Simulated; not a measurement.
# Ligand exchange: C3H7Br + I2 → C3H7I + IBr

Species: C3H7Br (2-bromopropane) `CC(C)Br`, singlet; I2 (iodine), singlet; C3H7I (2-iodopropane) `CC(C)I`, singlet; IBr (iodine monobromide), singlet. The partners trade Br for I: C–Br and I–I bonds give way to C–I and I–Br.

Shapes, held fixed at every level: PBE0-D4/def2-TZVP. Programs: an electronic-structure code. The zero-point and thermal change to 298 K, harmonic and unscaled (PBE0-D4/def2-TZVP), is -0.8 kJ/mol.

**What was measured.** Tabulated heats of formation (Active Thermochemical Tables, CRC Handbook of Chemistry and Physics): C3H7Br -99.4 (CRC); I2 +62.4 (ATcT); C3H7I -40.3 (CRC); IBr +40.8 (ATcT) kJ/mol, which give ΔH(298 K) = +37.5 kJ/mol.

```json
{"level": "HF/def2-SVP", "kind": "Hartree–Fock", "ΔH (kJ/mol)": "+45.5", "computed − measured": "+8.1", "core time (all species)": "–"}
{"level": "B3LYP-D4/def2-TZVPP", "kind": "global hybrid", "ΔH (kJ/mol)": "+35.1", "computed − measured": "-2.3", "core time (all species)": "38 s"}
{"level": "PBE0-D4/def2-TZVPP", "kind": "global hybrid", "ΔH (kJ/mol)": "+37.2", "computed − measured": "-0.3", "core time (all species)": "25 s"}
{"level": "r2SCAN0-D4/def2-TZVPP", "kind": "global hybrid", "ΔH (kJ/mol)": "+39.3", "computed − measured": "+1.9", "core time (all species)": "45 s"}
{"level": "wB97M-V/def2-TZVPP", "kind": "range-separated hybrid", "ΔH (kJ/mol)": "+36.8", "computed − measured": "-0.6", "core time (all species)": "99 s"}
{"level": "CCSD(T)/def2-SVP", "kind": "coupled cluster or CI", "ΔH (kJ/mol)": "+35.9", "computed − measured": "-1.5", "core time (all species)": "55 s"}
{"level": "CCSD(T)/def2-TZVPP", "kind": "coupled cluster or CI", "ΔH (kJ/mol)": "+33.6", "computed − measured": "-3.8", "core time (all species)": "23 min"}
```

Nearest: PBE0-D4/def2-TZVPP (-0.3); farthest: HF/def2-SVP (+8.1). 7 of 7 levels lie within 10 kJ/mol. The heats of C3H7Br, C3H7I come from older tables and can be uncertain by 10 kJ/mol or more. For atoms past krypton def2 sets carry core potentials with scalar relativity. Relativity is left out for Br unless named. Correlated rows may include outer-core shells of Br, I, which these sets cover unevenly. Core time is wall time times threads, on shared x86 and Arm servers, and rough.

Wall-clock times with 2 to 11 atoms in the input: PBE0-D4/def2-TZVPP single point (4 runs), 0.5 to 3 s each; B3LYP-D4/def2-TZVPP single point (4 runs), 0.6 to 4.7 s each; r2SCAN0-D4/def2-TZVPP single point (4 runs), 1 to 5.5 s each; CCSD(T)/def2-SVP single point (4 runs), 0.4 to 7.5 s each; wB97M-V/def2-TZVPP single point (4 runs), 1.8 to 12 s each; PBE0-D4/def2-TZVP vibrational analysis (4 runs), 3.5 s to 2.5 min each; CCSD(T)/def2-TZVPP single point (4 runs), 1.6 s to 3.1 min each. They ran on 4 threads of Arm Neoverse V1 or Arm Neoverse V2. The times give a sense of scale, and aren't a controlled comparison. The hosts were shared, and the program was a development build.
